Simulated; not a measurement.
The numbers below are computed, except where a source is named.
Species: the lithium ion Li2+. Configuration: 1s0.75 2p0.25 (fractional occupations, a model configuration). Level of theory: scalar-relativistic Kohn-Sham, B86b exchange with PBE correlation, spin-polarised, spherical densities, point nucleus; open shells are filled with parallel spins first (a radial shooting solver on a logarithmic mesh with Libxc functionals).

Radial electron density D(r) = 4 pi r^2 rho(r):

r (bohr),D(r) (e/bohr)
0.03261,0.07420
0.03951,0.1044
0.04788,0.1457
0.05801,0.2011
0.07029,0.2739
0.08449,0.3628
0.1024,0.4775
0.124,0.6140
0.1503,0.7677
0.1821,0.9279
0.2189,1.071
0.2652,1.185
0.3214,1.237
0.3894,1.204
0.4718,1.079
0.5672,0.8888
0.6872,0.6581
0.8327,0.4444
1.009,0.2872
1.222,0.1957
1.481,0.1511
1.78,0.1250
2.157,0.09581
2.614,0.06209
3.167,0.03184
3.838,0.01215
4.613,0.003431
5.589,0.0005965

D(r) has 1 maximum, at r = 0.329 bohr.

Run time: the calculation behind this took 0.04 s (wall time) on one thread (processor not recorded).
